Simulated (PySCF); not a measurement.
Computed properties of Ga(F)(Cl)2(OH2) (Cl2FGaH2O), SMILES O.[Ga]([F])([Cl])[Cl] (of its parts, which are bonded in the computed structure), neutral, multiplicity 1

Ga(F)(Cl)2(OH2) (Cl₂FGaH₂O), SMILES O.[Ga]([F])([Cl])[Cl] (of its parts, which are bonded in the computed structure), neutral, multiplicity 1. Geometry: B3LYP-D3(BJ)/def2-SVP. The structure was generated by enumeration; whether it is a known compound was not checked. Other conformers were not sampled. All values are computed for the isolated molecule unless a solvent is named; none is compared with measurement here.

**Structure.** All 15 harmonic modes at B3LYP-D3(BJ)/def2-SVP (PySCF) are real, so it is a minimum.

**Vibrations.** The strongest infrared lines (harmonic, unscaled, degenerate partners summed) lie at 572 cm⁻¹ (326 km/mol, H 76 %, O 17 %), 3810 cm⁻¹ (161 km/mol, H 93 %), 3715 cm⁻¹ (85 km/mol, H 96 %). The softest mode is at 103 cm⁻¹ and the zero-point energy is 18.8 kcal/mol.

**Electronic structure.** HF/def2-TZVP (PySCF) places the frontier levels at -12.40 and 2.10 eV, a gap of 14.50 eV, and gives a dipole moment of 4.46 D and a mean polarisability of 48.3 bohr³. PBE/def2-TZVP (PySCF) at the same geometry gives -7.59 and -2.12 eV, so its gap is 9.03 eV narrower. An orbital gap is neither the optical nor the fundamental gap.

**Excitations.** TDDFT-PBE0/def2-SVPD (PySCF) has S1 at 6.41 eV (193 nm, f = 0.024, weak); the most intense of the 10 singlets computed lies at 7.98 eV (f = 0.16). T1 (TDA) is at 6.05 eV. TDDFT-PBE/def2-SVPD (PySCF) puts S1 at 5.47 eV. No vertical singlet excitation falls in the visible range (under 3.1 eV).

**NMR.** GIAO shifts at KT2/pcSseg-1 (PySCF) (non-relativistic, atoms alike by connectivity averaged): ¹H at 3.4 ppm against TMS; ¹⁹F at -168.3 ppm against CFCl3. Without spin–orbit terms, shifts of atoms bonded to Cl or Br come out too high.
